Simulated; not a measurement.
Reactions of C$_{4}$H$_{11}$B, SMILES `CCBCC`.

Program: an electronic-structure code. Geometries: PBE0-D4/def2-TZVP. ΔE: electronic, gas phase. CCSD(T)/CBS adds triple-zeta CCSD(T) − MP2 to the extrapolated MP2 energy (def2 sets, frozen cores). This one scheme is used for every species. For Ge outer-core shells are correlated without core-valence functions, which leaves a few kJ/mol of doubt a bond. Scalar relativity is left out up to krypton. Each species was taken in one conformer, which may not be the lowest.

(1) Order these by ΔE at CCSD(T)/CBS, lowest first. (Estimate.)
A. `CCBCC` + `N[SiH3]` → `CCBN[SiH3]` + `CC`
B. `CCBCC` + GeH₄ → `CC[BH][GeH3]` + `CC`
C. `CCBCC` + `S[CH2][ZnH]` → `CCBS` + `CC[CH2][ZnH]`
D. `CCBCC` + `CN[SiH2]O` → `CN[SiH2]OC` + `CBCC`

Largest T1 diagnostic: 0.014, for `S[CH2][ZnH]`.

## Answers

(1) A (-137.5 kJ/mol), C (-99.4 kJ/mol), B (+4.2 kJ/mol), D (+45.0 kJ/mol).

Wall-clock times of runs on species here: PBE0-D4/def2-TZVP vibrational analysis (8 runs), 15 s to 6.5 min each. They ran on 2 to 4 threads of various AMD EPYC and Arm Neoverse processors (where recorded). Some shared hosts; development build.
